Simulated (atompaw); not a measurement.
## Which change was made? (Am, PAW (atompaw))

Am, PAW, made with atompaw 4.2.0.5 (PBEsol, scalar-relativistic). Core [Xe] 4f14 5d10 5f7, reference 6s2 6p6 6d0 7s2 7p0. Waves: 6s (bound): rc 1.85 bohr; 7s (bound): rc 2.50 bohr; 6p (bound): rc 2.30 bohr; 7p (bound, empty): rc 3.00 bohr; 6d (bound, empty): rc 3.00 bohr; 6d channel at 1.35 Ry: rc 3.00 bohr. Local part: vpsmatchnc scheme with l = 3 at 0 Ry, radius 1.95 bohr. Core correction: smooth core density matched at 2.80 bohr. Augmentation charge: sinc compensation charge, radius 2.90 bohr; PAW radius 3.00 bohr; waves and projectors: custom polynom2 7 10 vanderbiltortho.

Cutoffs, loose and tight: the cutoffs (Ry, on a coarse ladder) from which the occupation-weighted sum of valence levels, in a spherical-Bessel basis at the reference potential, stays within 10 and 1 mRy of its value at 400 Ry. They see the waves, projectors and local potential, not the compensation charge or the core.

The base gives: outcome: generated; cutoff, loose: 18 Ry; cutoff, tight: 25 Ry; bound ghosts: s, p, d, f.

Task: After one change the result is: outcome: generated; cutoff, loose: 25 Ry; cutoff, tight: 45 Ry; bound ghosts: p, s, d, f. Which change was it?
A. all radii scaled by about 0.88 (s 1.64, p 2.02, d 2.64 bohr); local potential vpsmatchnc scheme with l = 3 at 0 Ry, radius 1.72 bohr; augmentation sinc compensation charge, radius 2.56 bohr; PAW radius 2.64 bohr; waves and projectors: custom polynom2 7 10 vanderbiltortho; core correction smooth core density matched at 2.46 bohr
B. all radii scaled by about 0.75 (s 1.38, p 1.72, d 2.24 bohr); local potential vpsmatchnc scheme with l = 3 at 0 Ry, radius 1.46 bohr; augmentation sinc compensation charge, radius 2.16 bohr; PAW radius 2.24 bohr; waves and projectors: custom polynom2 7 10 vanderbiltortho; core correction smooth core density matched at 2.08 bohr
C. all radii scaled by about 1.18 (s 2.18, p 2.70, d 3.54 bohr); local potential vpsmatchnc scheme with l = 3 at 0 Ry, radius 2.30 bohr; augmentation sinc compensation charge, radius 3.42 bohr; PAW radius 3.54 bohr; waves and projectors: custom polynom2 7 10 vanderbiltortho; core correction smooth core density matched at 3.30 bohr
D. all radii scaled by about 1.07 (s 1.98, p 2.46, d 3.20 bohr); local potential vpsmatchnc scheme with l = 3 at 0 Ry, radius 2.08 bohr; augmentation sinc compensation charge, radius 3.08 bohr; PAW radius 3.20 bohr; waves and projectors: custom polynom2 7 10 vanderbiltortho; core correction smooth core density matched at 2.98 bohr

Result: B. The others give: all radii scaled by about 1.07 (s 1.98, p 2.46, d 3.20 bohr); local potential vpsmatchnc scheme with l = 3 at 0 Ry, radius 2.08 bohr; augmentation sinc compensation charge, radius 3.08 bohr; PAW radius 3.20 bohr; waves and projectors: custom polynom2 7 10 vanderbiltortho; core correction smooth core density matched at 2.98 bohr → outcome: generated; cutoff, loose: 40 Ry; cutoff, tight: 70 Ry; bound ghosts: s, p, d, f | all radii scaled by about 1.18 (s 2.18, p 2.70, d 3.54 bohr); local potential vpsmatchnc scheme with l = 3 at 0 Ry, radius 2.30 bohr; augmentation sinc compensation charge, radius 3.42 bohr; PAW radius 3.54 bohr; waves and projectors: custom polynom2 7 10 vanderbiltortho; core correction smooth core density matched at 3.30 bohr → outcome: generated; cutoff, loose: 25 Ry; cutoff, tight: 55 Ry; bound ghosts: s, p, d, f | all radii scaled by about 0.88 (s 1.64, p 2.02, d 2.64 bohr); local potential vpsmatchnc scheme with l = 3 at 0 Ry, radius 1.72 bohr; augmentation sinc compensation charge, radius 2.56 bohr; PAW radius 2.64 bohr; waves and projectors: custom polynom2 7 10 vanderbiltortho; core correction smooth core density matched at 2.46 bohr → outcome: failed: atompaw: The overlap operator has at least one negative eigenvalue!.

Cost: 5 timed runs behind this (1 unconverged or failed) lasted 18 to 22 s of wall time each (median 19 s), on one thread (processor not recorded).
